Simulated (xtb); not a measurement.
C₄H₄N (SMILES C1=C[N]C=C1), doublet, geometry from GFN2-xTB.

Input for xtb:
```
$ xtb mol.xyz --gfn 0 --uhf 1 --etemp 10000 --json

# file mol.xyz
9

C      0.25234755     1.10100966     0.34566517
C      1.13634942     0.07209446    -0.12711581
N      0.47152439    -1.04970563    -0.38610838
C     -0.81040131    -0.79771881    -0.13978725
C     -1.00139363     0.56651360     0.26769222
H      0.53945870     2.10113333     0.60425985
H      2.19032211     0.15448557    -0.31936122
H     -1.55411074    -1.57081668    -0.20160132
H     -1.93775303     1.01174372     0.54073536
```

Estimate the total energy (a free energy at this electronic temperature) that GFN0-xTB in xtb returns for this input.

-13.5828 Eh

Estimate the partial charges in atom order that GFN0-xTB returns for this input.

C1 -0.16, C2 0.33, N3 -0.68, C4 0.33, C5 -0.16, H6 0.12, H7 0.05, H8 0.05, H9 0.12
